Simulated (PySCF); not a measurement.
PySCF input file for Al(Cl)(OMe)(NH2) (CH₅AlClNO), SMILES [O](C)[Al]([NH2])[Cl], B3LYP/def2-TZVP. The structure is a stationary point at ωB97X-D3(BJ)/def2-SVP. The structure was generated by enumeration; whether it is a known compound was not checked. The values are those of a single conformer.

```python
import numpy as np
from pyscf import gto, scf, dft, lo
from pyscf.data import radii
from pyscf.prop.polarizability import rks as pol

mol = gto.M(
    atom='''
    Al   -0.23920497    0.42551304    0.17037533
    Cl    1.33775804   -0.55285285    1.15355646
    O    -0.80800607   -0.19166923   -1.29463795
    C    -0.49363815   -1.27362181   -2.12336069
    H    -0.22261027   -0.91929886   -3.13377736
    H     0.35255532   -1.87034204   -1.73415745
    H    -1.36339741   -1.94659294   -2.22704083
    N    -0.94544072    1.86998172    0.87794533
    H    -0.64844737    2.28760656    1.75262034
    H    -1.70635995    2.40066900    0.46866646
    ''',
    basis='def2-TZVP',
    charge=0,
    spin=0,
    max_memory=1600,
    verbose=4,
)
mf = dft.RKS(mol, xc='b3lyp').density_fit(auxbasis='def2-universal-jkfit')
mf.grids.level = 3
mf.conv_tol = 1e-10
mf.max_cycle = 100
mf.kernel()
mf.analyze()

# [left out here: the lines that compute and print the populations, bond orders and multipoles]
```

Program output:

```
[...]
MO #121 energy= 2.16201516328202   occ= 0
MO #122 energy= 2.16841989438938   occ= 0
MO #123 energy= 2.19189694877102   occ= 0
MO #124 energy= 2.2313220680963    occ= 0
MO #125 energy= 2.23739375509555   occ= 0
MO #126 energy= 2.2475251257503    occ= 0
MO #127 energy= 2.25859581034744   occ= 0
MO #128 energy= 2.27564657780205   occ= 0
MO #129 energy= 2.30102783478227   occ= 0
MO #130 energy= 2.30444404322818   occ= 0
MO #131 energy= 2.35956493683029   occ= 0
MO #132 energy= 2.38930783798838   occ= 0
MO #133 energy= 2.42170959554133   occ= 0
MO #134 energy= 2.4437615623473    occ= 0
MO #135 energy= 2.46467541219229   occ= 0
MO #136 energy= 2.5154426105572    occ= 0
MO #137 energy= 2.54102204214751   occ= 0
MO #138 energy= 2.57325513861405   occ= 0
MO #139 energy= 2.64455983593257   occ= 0
MO #140 energy= 2.66949240279811   occ= 0
MO #141 energy= 2.7073628600118    occ= 0
MO #142 energy= 2.77527367257744   occ= 0
MO #143 energy= 2.81064930856798   occ= 0
MO #144 energy= 2.82990973125354   occ= 0
MO #145 energy= 2.93884298691952   occ= 0
MO #146 energy= 3.06055021461272   occ= 0
MO #147 energy= 3.08952685710192   occ= 0
MO #148 energy= 3.16874054345009   occ= 0
MO #149 energy= 3.17667960110387   occ= 0
MO #150 energy= 3.20829368272246   occ= 0
MO #151 energy= 3.28675916470787   occ= 0
MO #152 energy= 3.28876619088944   occ= 0
MO #153 energy= 3.38993080955202   occ= 0
MO #154 energy= 3.40721471959452   occ= 0
MO #155 energy= 3.5023249138243    occ= 0
MO #156 energy= 3.54710155055068   occ= 0
MO #157 energy= 3.55620090273384   occ= 0
MO #158 energy= 3.60041942044599   occ= 0
MO #159 energy= 3.94611919259179   occ= 0
MO #160 energy= 4.13053996203345   occ= 0
MO #161 energy= 4.15610462583154   occ= 0
MO #162 energy= 4.16474010428855   occ= 0
MO #163 energy= 4.26138787564662   occ= 0
MO #164 energy= 4.28007059096003   occ= 0
MO #165 energy= 4.31079344878024   occ= 0
MO #166 energy= 4.42723902498576   occ= 0
MO #167 energy= 4.49461389751668   occ= 0
MO #168 energy= 4.62822890072533   occ= 0
MO #169 energy= 4.78472408934882   occ= 0
MO #170 energy= 4.79978003507426   occ= 0
MO #171 energy= 5.02439186155355   occ= 0
MO #172 energy= 5.08934375259308   occ= 0
MO #173 energy= 5.1644520132609    occ= 0
MO #174 energy= 5.1724602396533    occ= 0
MO #175 energy= 5.29526387449305   occ= 0
MO #176 energy= 5.35745188663405   occ= 0
MO #177 energy= 5.36311323608085   occ= 0
MO #178 energy= 5.65792887722881   occ= 0
MO #179 energy= 5.7833413236858    occ= 0
MO #180 energy= 5.85591160000281   occ= 0
MO #181 energy= 6.07249417845237   occ= 0
MO #182 energy= 6.46895125384857   occ= 0
MO #183 energy= 6.59288130775166   occ= 0
MO #184 energy= 6.78568902666332   occ= 0
MO #185 energy= 6.91691873944213   occ= 0
MO #186 energy= 7.15211902335397   occ= 0
MO #187 energy= 8.01080599680278   occ= 0
MO #188 energy= 9.1667071951419    occ= 0
MO #189 energy= 9.57793819517693   occ= 0
MO #190 energy= 9.77660523012213   occ= 0
MO #191 energy= 10.7112649817038   occ= 0
MO #192 energy= 10.7739675210862   occ= 0
MO #193 energy= 10.9957315429524   occ= 0
MO #194 energy= 22.3211028861553   occ= 0
MO #195 energy= 24.8885306155969   occ= 0
MO #196 energy= 31.6779139368593   occ= 0
MO #197 energy= 43.7684967291102   occ= 0
 ** Mulliken pop on meta-lowdin orthogonal AOs  **
 ** Mulliken pop  **
pop of  0 Al 1s           1.99997
pop of  0 Al 2s           1.99930
pop of  0 Al 3s           0.60822
pop of  0 Al 4s           0.00715
pop of  0 Al 5s           0.00023
pop of  0 Al 2px          1.99979
pop of  0 Al 2py          1.99981
pop of  0 Al 2pz          1.99981
pop of  0 Al 3px          0.41325
pop of  0 Al 3py          0.43783
pop of  0 Al 3pz          0.40181
pop of  0 Al 4px          0.00745
pop of  0 Al 4py          0.00610
pop of  0 Al 4pz          0.00731
pop of  0 Al 5px          0.00052
pop of  0 Al 5py          0.00034
pop of  0 Al 5pz          0.00043
pop of  0 Al 6px          0.00035
pop of  0 Al 6py          0.00041
pop of  0 Al 6pz          0.00053
pop of  0 Al 3dxy         0.00791
pop of  0 Al 3dyz         0.00735
pop of  0 Al 3dz^2        0.01311
pop of  0 Al 3dxz         0.01090
pop of  0 Al 3dx2-y2      0.01390
pop of  0 Al 4dxy         0.00122
pop of  0 Al 4dyz         0.00196
pop of  0 Al 4dz^2        0.00132
pop of  0 Al 4dxz         0.00141
pop of  0 Al 4dx2-y2      0.00088
pop of  0 Al 4f-3         0.00064
pop of  0 Al 4f-2         0.00126
pop of  0 Al 4f-1         0.00039
pop of  0 Al 4f+0         0.00065
pop of  0 Al 4f+1         0.00080
pop of  0 Al 4f+2         0.00074
pop of  0 Al 4f+3         0.00063
pop of  1 Cl 1s           1.99999
pop of  1 Cl 2s           1.99969
pop of  1 Cl 3s           1.82911
pop of  1 Cl 4s           0.00099
pop of  1 Cl 5s           0.00019
pop of  1 Cl 2px          1.99991
pop of  1 Cl 2py          1.99991
pop of  1 Cl 2pz          1.99991
pop of  1 Cl 3px          1.77878
pop of  1 Cl 3py          1.86097
pop of  1 Cl 3pz          1.86113
pop of  1 Cl 4px          0.00085
pop of  1 Cl 4py          0.00100
pop of  1 Cl 4pz          0.00085
pop of  1 Cl 5px          0.00035
pop of  1 Cl 5py          0.00020
pop of  1 Cl 5pz          0.00019
pop of  1 Cl 6px          0.00008
pop of  1 Cl 6py          0.00010
pop of  1 Cl 6pz          0.00009
pop of  1 Cl 3dxy         0.00456
pop of  1 Cl 3dyz         0.00245
pop of  1 Cl 3dz^2        0.00190
pop of  1 Cl 3dxz         0.00448
pop of  1 Cl 3dx2-y2      0.00315
pop of  1 Cl 4dxy         0.00034
pop of  1 Cl 4dyz         0.00022
pop of  1 Cl 4dz^2        0.00020
pop of  1 Cl 4dxz         0.00032
pop of  1 Cl 4dx2-y2      0.00031
pop of  1 Cl 4f-3         0.00027
pop of  1 Cl 4f-2         0.00037
pop of  1 Cl 4f-1         0.00006
pop of  1 Cl 4f+0         0.00017
pop of  1 Cl 4f+1         0.00014
pop of  1 Cl 4f+2         0.00016
pop of  1 Cl 4f+3         0.00015
pop of  2 O 1s            1.99994
pop of  2 O 2s            1.58979
pop of  2 O 3s            0.00218
pop of  2 O 4s            0.00058
pop of  2 O 5s            0.00007
pop of  2 O 2px           1.81778
pop of  2 O 2py           1.58018
pop of  2 O 2pz           1.62297
pop of  2 O 3px           0.00569
pop of  2 O 3py           0.00391
pop of  2 O 3pz           0.00417
pop of  2 O 4px           0.00049
pop of  2 O 4py           0.00027
pop of  2 O 4pz           0.00089
pop of  2 O 3dxy          0.00110
pop of  2 O 3dyz          0.00164
pop of  2 O 3dz^2         0.00138
pop of  2 O 3dxz          0.00146
pop of  2 O 3dx2-y2       0.00109
pop of  2 O 4dxy          0.00010
pop of  2 O 4dyz          0.00017
pop of  2 O 4dz^2         0.00030
pop of  2 O 4dxz          0.00025
pop of  2 O 4dx2-y2       0.00008
pop of  2 O 4f-3          0.00004
pop of  2 O 4f-2          0.00020
pop of  2 O 4f-1          0.00030
pop of  2 O 4f+0          0.00019
pop of  2 O 4f+1          0.00009
pop of  2 O 4f+2          0.00023
pop of  2 O 4f+3          0.00005
pop of  3 C 1s            1.99989
pop of  3 C 2s            1.00623
pop of  3 C 3s            0.00289
pop of  3 C 4s            0.00109
pop of  3 C 5s            0.00010
pop of  3 C 2px           1.11574
pop of  3 C 2py           0.92320
pop of  3 C 2pz           1.01005
pop of  3 C 3px           0.00380
pop of  3 C 3py           0.00521
pop of  3 C 3pz           0.00338
pop of  3 C 4px           0.00029
pop of  3 C 4py           0.00050
pop of  3 C 4pz           0.00064
pop of  3 C 3dxy          0.00259
pop of  3 C 3dyz          0.00209
pop of  3 C 3dz^2         0.00261
pop of  3 C 3dxz          0.00171
pop of  3 C 3dx2-y2       0.00149
pop of  3 C 4dxy          0.00022
pop of  3 C 4dyz          0.00009
pop of  3 C 4dz^2         0.00013
pop of  3 C 4dxz          0.00011
pop of  3 C 4dx2-y2       0.00007
pop of  3 C 4f-3          0.00064
pop of  3 C 4f-2          0.00046
pop of  3 C 4f-1          0.00055
pop of  3 C 4f+0          0.00039
pop of  3 C 4f+1          0.00016
pop of  3 C 4f+2          0.00007
pop of  3 C 4f+3          0.00008
pop of  4 H 1s            0.88731
pop of  4 H 2s            0.00435
pop of  4 H 3s            0.00264
pop of  4 H 2px           0.00011
pop of  4 H 2py           0.00026
pop of  4 H 2pz           0.00068
pop of  5 H 1s            0.89800
pop of  5 H 2s            0.00448
pop of  5 H 3s            0.00260
pop of  5 H 2px           0.00056
pop of  5 H 2py           0.00034
pop of  5 H 2pz           0.00026
pop of  6 H 1s            0.88768
pop of  6 H 2s            0.00433
pop of  6 H 3s            0.00264
pop of  6 H 2px           0.00063
pop of  6 H 2py           0.00032
pop of  6 H 2pz           0.00010
pop of  7 N 1s            1.99991
pop of  7 N 2s            1.33138
pop of  7 N 3s            0.00143
pop of  7 N 4s            0.00172
pop of  7 N 5s            0.00014
pop of  7 N 2px           1.48529
pop of  7 N 2py           1.50836
pop of  7 N 2pz           1.38573
pop of  7 N 3px           0.01195
pop of  7 N 3py           0.00917
pop of  7 N 3pz           0.00717
pop of  7 N 4px           0.00061
pop of  7 N 4py           0.00084
pop of  7 N 4pz           0.00055
pop of  7 N 3dxy          0.00152
pop of  7 N 3dyz          0.00119
pop of  7 N 3dz^2         0.00044
pop of  7 N 3dxz          0.00110
pop of  7 N 3dx2-y2       0.00034
pop of  7 N 4dxy          0.00024
pop of  7 N 4dyz          0.00023
pop of  7 N 4dz^2         0.00009
pop of  7 N 4dxz          0.00005
pop of  7 N 4dx2-y2       0.00011
pop of  7 N 4f-3          0.00032
pop of  7 N 4f-2          0.00057
pop of  7 N 4f-1          0.00030
pop of  7 N 4f+0          0.00027
pop of  7 N 4f+1          0.00018
pop of  7 N 4f+2          0.00015
pop of  7 N 4f+3          0.00021
pop of  8 H 1s            0.74803
pop of  8 H 2s            0.00453
pop of  8 H 3s            0.00385
pop of  8 H 2px           0.00077
pop of  8 H 2py           0.00066
pop of  8 H 2pz           0.00081
pop of  9 H 1s            0.74877
pop of  9 H 2s            0.00440
pop of  9 H 3s            0.00385
pop of  9 H 2px           0.00098
pop of  9 H 2py           0.00070
pop of  9 H 2pz           0.00054
 [note: PySCF takes these on meta-Lowdin orbitals]
 ** Mulliken atomic charges  **
charge of    0Al =      1.04433
charge of    1Cl =     -0.35354
charge of    2O =     -0.63761
charge of    3C =     -0.08645
charge of    4H =      0.10465
charge of    5H =      0.09376
charge of    6H =      0.10430
charge of    7N =     -0.75157
charge of    8H =      0.24136
charge of    9H =      0.24076
Dipole moment(X, Y, Z, Debye): -0.98404,  0.87619, -0.31365
Mulliken charges [ 0.638  -0.285  -0.355  -0.1501  0.1047  0.1053  0.1044 -0.6242  0.2314
  0.2305] spin [0. 0. 0. 0. 0. 0. 0. 0. 0. 0.]
lowdin charges [-0.3906  0.2833  0.0733 -0.3569  0.1038  0.1035  0.1037 -0.257   0.1683
  0.1686] spin [0. 0. 0. 0. 0. 0. 0. 0. 0. 0.]
meta_lowdin charges [ 1.0443 -0.3535 -0.6376 -0.0864  0.1047  0.0938  0.1043 -0.7516  0.2414
  0.2408] spin [0. 0. 0. 0. 0. 0. 0. 0. 0. 0.]
IAO charges [ 1.1856 -0.3791 -0.6761 -0.1665  0.1323  0.1192  0.1319 -0.8949  0.2741
  0.2735] spin [0. 0. 0. 0. 0. 0. 0. 0. 0. 0.]
bond order Al1-Cl2: Mayer 1.151, Wiberg (Lowdin) 1.968
bond order Al1-O3: Mayer 1.216, Wiberg (Lowdin) 1.562
bond order Al1-C4: Mayer 0.042, Wiberg (Lowdin) 0.203
bond order O3-C4: Mayer 0.944, Wiberg (Lowdin) 1.546
bond order C4-H5: Mayer 0.970, Wiberg (Lowdin) 0.942
bond order C4-H6: Mayer 0.965, Wiberg (Lowdin) 0.932
bond order C4-H7: Mayer 0.970, Wiberg (Lowdin) 0.942
bond order Al1-N8: Mayer 1.211, Wiberg (Lowdin) 1.584
bond order Al1-H9: Mayer 0.018, Wiberg (Lowdin) 0.113
bond order N8-H9: Mayer 0.921, Wiberg (Lowdin) 0.942
bond order Al1-H10: Mayer 0.017, Wiberg (Lowdin) 0.112
bond order N8-H10: Mayer 0.921, Wiberg (Lowdin) 0.941
dipole / D [-0.984   0.8762 -0.3137] traceless quadrupole (Buckingham) / D A [[-3.546  -0.4813 -3.8826]
 [-0.4813  3.9339  5.06  ]
 [-3.8826  5.06   -0.388 ]]
ESP charges [ 1.0378 -0.3161 -0.3923 -0.2619  0.1227  0.0816  0.1221 -1.2567  0.424
  0.4387]
Isotropic polarizability 57.6502423685
Polarizability anisotropy 4.0321809285
 [note: PySCF takes this from the diagonal elements only, so it depends on the orientation; the off-diagonal elements here (xy -5.19, xz 4.20, yz 5.61 bohr^3) make the rotationally invariant anisotropy much larger]
```

The run converged.

Cost: very roughly 50 core-seconds.
